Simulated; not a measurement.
Reactions of C7H14 (`CC1CCCCC1`).

Program: an electronic-structure code. Geometries: PBE0-D4/def2-TZVP. ΔE: electronic, gas phase. CBS: MP2 limit from def2 TZ/QZ plus the TZ coupled-cluster correction, frozen cores. This one scheme is used for every species, atoms too. Functionals use def2-TZVPP. No spin–orbit coupling; open shells (•) take unrestricted orbitals. Spin–orbit coupling would lower the free atoms: a little for C. For Ga outer-core shells are correlated without core-valence functions, so the limit isn't a true one: a few kJ/mol of doubt a bond, and 10 to 20 or more in all where bonds break to atoms. Scalar relativity is left out up to krypton. Each species was taken in one conformer, which may not be the lowest.

| reaction | MP2/CBS(def2) (eV) | HF/CBS(def2) (eV) | PBE0-D4 (eV) | ωB97M-V (eV) | CCSD(T)/CBS(def2) (eV) |
| --- | --- | --- | --- | --- | --- |
| `CC1CCCCC1` → `C1CCCCC1` + `[CH2]` (triplet) | 5.02 | 3.31 | 4.82 | 4.88 | 4.87 |
| `CC1CCCCC1` + H₂S → `SC1CCCCC1` + CH₄ | -0.02 | 0.14 | 0.01 | 0.03 | 0.03 |
| `CC1CCCCC1` + `CB(O)S` → `CSB(C)O` + `C1CCCCC1` | 0.46 | 0.48 | 0.44 | 0.45 | 0.46 |
| `CC1CCCCC1` → 7 C• + 14 H• | 90.27 | 68.01 | 90.21 | 89.62 | 89.34 |
| `CC1CCCCC1` + H₂O → `OC1CCCCC1` + CH₄ | 0.40 | 0.16 | 0.26 | 0.24 | 0.33 |
| `CC1CCCCC1` → `C=CCCCCC` | 1.13 | 0.86 | 1.15 | 1.05 | 1.02 |
| `CC1CCCCC1` + `C[NH][GaH2]` → `C[N](C)[GaH2]` + `C1CCCCC1` | 0.65 | 0.64 | 0.60 | 0.62 | 0.62 |

Largest T1 diagnostic: 0.015, for `C[N](C)[GaH2]`.

Wall times of runs on species here (3 to 21 atoms): PBE0-D4/def2-TZVPP single point (13 runs), 0.2 to 17 s each on 2 to 4 threads, plus one NVIDIA H100 GPU for 5 of the runs; PBE0-D4/def2-TZVP vibrational analysis (8 runs), 0.8 s to 3.2 min each on 2 to 4 threads. They ran on AMD EPYC 7R13 or Arm Neoverse V1 (where recorded). Some hosts and some GPUs were shared, so the times are rough. The program was a development build.
